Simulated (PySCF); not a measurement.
Someone meant to run frozen-core DF-MP2/cc-pVDZ (PySCF) on nitrogen atom (N), quartet.

The PySCF input:
```python
from pyscf import gto, scf, mp

mol = gto.Mole()
mol.atom = '''
    N     0.000000    0.000000    0.000000
'''
mol.basis = 'cc-pvdz'
mol.charge = 0
mol.spin = 3
mol.verbose = 4
mol.build()

mf = scf.UHF(mol)
mf = mf.density_fit(auxbasis='def2-universal-jkfit')
mf.kernel()

pt = mp.MP2(mf)
pt.kernel(1)
print('E(MP2) = %.10f' % pt.e_tot)
```

What the program printed (banner, timings and long lists left out):

```
PySCF version 2.14.0

[INPUT] verbose = 4
[INPUT] num. atoms = 1
[INPUT] num. electrons = 7
[INPUT] charge = 0
[INPUT] spin (= nelec alpha-beta = 2S) = 3
[INPUT] symmetry False subgroup None
[INPUT] Mole.unit = angstrom
[INPUT] Symbol           X                Y                Z      unit          X                Y                Z       unit  Magmom
[INPUT]  1 N      0.000000000000   0.000000000000   0.000000000000 AA    0.000000000000   0.000000000000   0.000000000000 Bohr   0.0

nuclear repulsion = 0
number of shells = 5
number of NR pGTOs = 26
number of NR cGTOs = 14
basis = cc-pvdz
ecp = {}

******** <class 'pyscf.df.df_jk.DFUHF'> ********
method = DFUHF
initial guess = minao
damping factor = 0
level_shift factor = 0
DIIS = <class 'pyscf.scf.diis.CDIIS'>
diis_start_cycle = 1
diis_space = 8
diis_damp = 0
SCF conv_tol = 1e-09
SCF conv_tol_grad = None
SCF max_cycles = 50
direct_scf = False
number electrons alpha = 5  beta = 2
Set gradient conv threshold to 3.16228e-05
******** <class 'pyscf.df.df.DF'> ********
auxbasis = def2-universal-jkfit
init E= -53.7812555969165

cycle= 1 E= -54.3490218628089  delta_E= -0.568  |g|= 0.245  |ddm|= 0.847
cycle= 2 E= -54.3885277809666  delta_E= -0.0395  |g|= 0.0588  |ddm|= 0.281
cycle= 3 E= -54.3906789156566  delta_E= -0.00215  |g|= 0.021  |ddm|= 0.0711
cycle= 4 E= -54.3911047880152  delta_E= -0.000426  |g|= 0.00151  |ddm|= 0.0437
cycle= 5 E= -54.3911066191236  delta_E= -1.83e-06  |g|= 0.000158  |ddm|= 0.0029
cycle= 6 E= -54.3911066353949  delta_E= -1.63e-08  |g|= 2.44e-06  |ddm|= 0.000242
cycle= 7 E= -54.3911066353978  delta_E= -2.97e-12  |g|= 2.51e-08  |ddm|= 2.91e-06
Extra cycle  E= -54.3911066353978  delta_E= 2.84e-14  |g|= 5.07e-09  |ddm|= 2.96e-08
converged SCF energy = -54.3911066353978  <S^2> = 3.75403  2S+1 = 4.0020145

******** <class 'pyscf.mp.dfump2.DFUMP2'> ********
nocc = (np.int64(5), np.int64(2)), nmo = (14, 14)
E(DFUMP2) = -54.4634974816106  E_corr = -0.0723908462127542
E(SCS-DFUMP2) = -54.4590357003032  E_corr = -0.0679290649053555
E_corr(same-spin) = -0.0218537890960957
E_corr(oppo-spin) = -0.0505370571166586
E(MP2) = -54.4634974816
```

### Question
Why isn't this the intended calculation, and what should change?

### Answer
The core count was passed to kernel() in place of the constructor, so the 1s orbital was not frozen and all seven electrons were correlated (nocc is 5 and 2). The run ends without an error, but with the wrong result: -54.46350 Eh against -54.46191 Eh for the correct input (-0.99 kcal/mol). Signs: MP2 correlation energy -0.0724 Eh in place of -0.0708 Eh. Mend: mp.MP2(mf, frozen=1).
```diff
-pt = mp.MP2(mf)
-pt.kernel(1)
+pt = mp.MP2(mf, frozen=1)
+pt.kernel()
 print('E(MP2) = %.10f' % pt.e_tot)
```
